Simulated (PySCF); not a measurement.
**Removal energies of Hs⁹⁸⁺ from EOM-IP-GCCSD**

Reference: closed-shell Hs⁹⁸⁺, [Ne]; one electron is removed. Calculated with PySCF 2.14, two-component X2C-1e with screened spin-orbit coupling, an uncontracted even-tempered set (16 s from 27 bohr⁻², ratio 2.6; 14 p from 35 bohr⁻², ratio 2.6; 6 d from 36 bohr⁻², ratio 2.8; 3 f from 730 bohr⁻², ratio 2.8); frozen 1s2; the 42 highest virtual spinors dropped; of the others 52 kept and the rest restored at second order. No Breit or QED terms. Binding energies in eV.

```json
{"level": "2s1/2", "Koopmans": "45921.3", "second order": "45916.3", "EOM-CCSD": "45916.3"}
{"level": "2p1/2", "Koopmans": "45036.7", "second order": "45031.5", "EOM-CCSD": "45031.6"}
{"level": "2p3/2", "Koopmans": "35988.1", "second order": "35986.5", "EOM-CCSD": "35986.5"}
```

For comparison, the ionisation energy of Hs⁹⁸⁺ is 35900 ± 500 eV (theoretical estimate listed by NIST; NIST Atomic Spectra Database, ionization energies).
